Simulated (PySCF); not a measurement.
Isomers C$_{8}$H$_{7}$P:

A. `C1=CC(C)=C(C#C)C=P1`
B. `P#CCc1ccccc1`
C. `Cc1ccccc1C#P`
D. `P1C=C1c1ccccc1`
E. SMILES c1ccc2[pH]ccc2c1

Spectrum 1. 13C{1H} NMR (computed): δ 171.1 (CH), 165.2 (CH), 148.4 (C), 139.8 (CH), 131.8 (C), 94.5 (CH), 88.4 (C), 27.3 (CH3).

Spectrum 2. 13C{1H} NMR (computed): δ 175.1 (C), 151.6 (C), 143.2 (CH), 135.5 (CH), 134.1 (CH), 132.2 (C), 131.0 (CH), 25.3 (CH3).

Spectrum 3. 13C{1H} NMR (computed): δ 152.7 (C), 148.5 (CH), 148.0 (C), 139.2 (CH), 135.7 (CH), 132.9 (CH), 130.8 (CH), 129.4 (CH).

Spectrum 4. 13C{1H} NMR (computed): δ 183.9 (C), 144.2 (C), 134.9 (CH), 134.6 (CH), 132.6 (CH), 40.4 (CH2).

Spectrum 5. 13C{1H} NMR (computed): δ 138.6 (CH), 135.8 (CH), 134.2 (CH), 132.6 (C), 132.5 (C), 114.2 (CH).

- GFN2-xTB structure
- GIAO PBE0/pcSseg-1 shieldings
- program: PySCF 2.14.0 with density-fitted response routines
- in vacuum, non-relativistic Hamiltonian, fast rotation and ring inversion assumed for equivalent nuclei, one conformer

Scale: 13C (186.93 ppm) vs TMS (reference shieldings calculated alike). Splittings of carbon signals by F and P are missing where no couplings were computed. Shifts are as computed. Against solution values, carbons near 30 ppm lie about +3 ppm off and those near 130 ppm about +5 ppm. Of 1211 compounds with measured shifts, 218 miss one by over three times the rms of a fit or turn the order of signals round; such compounds aren't used in these exercises.

Match each spectrum to its structure.

Results:

1–A, 2–C, 3–E, 4–B, 5–D.

- Spectrum 1 (A): 8 13C signals; δC 139.8 is an aromatic CH; δC 94.5 is a terminal alkyne carbon.
- Spectrum 2 (C): 8 13C signals; δC 135.5 is an aromatic CH; δC 134.1 is an aromatic CH.
- Spectrum 3 (E): 8 13C signals; δC 135.7 is an aromatic CH; δC 132.9 is an aromatic CH.
- Spectrum 4 (B): 6 13C signals; δC 134.9 is an aromatic CH; δC 134.6 is an aromatic CH.
- Spectrum 5 (D): 6 13C signals; δC 138.6 is an aromatic CH; δC 135.8 is an aromatic CH.

Run times: 5 timed runs behind this (PBE0/pcSseg-1 NMR shielding; inputs of 16 atoms) took 30 to 82 s of wall time each (median 58 s), on one thread of various Arm Neoverse and Intel Xeon processors (where recorded). Some hosts were shared with other jobs.
